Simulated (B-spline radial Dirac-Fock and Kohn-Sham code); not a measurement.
# What relativity does to the binding energies of Md⁹⁴⁺

System: the Md⁹⁴⁺ ion, configuration [He] 2s2 2p3.

Both columns are ΔSCF binding energies of the configuration average from a radial finite-basis atomic code: non-relativistic Hartree-Fock with a point nucleus, and Dirac-Fock with a finite nucleus and the Coulomb interaction alone, averaged over the two j levels with weights 2j+1.

```tsv
shell	Hartree-Fock (eV)	Dirac-Fock (eV)	shift (eV)	shift (%)
1s	134117.6	159145.0	+25027.43	+18.66
2s	32018.9	39668.5	+7649.62	+23.89
2p	31693.7	34776.0	+3082.36	+9.73
```

Relativity binds 1s, 2s, 2p more strongly, among those listed most of all 2s in relative terms.

Values without a named source are computed, but for edge energies of neutral atoms, which are taken from tables.
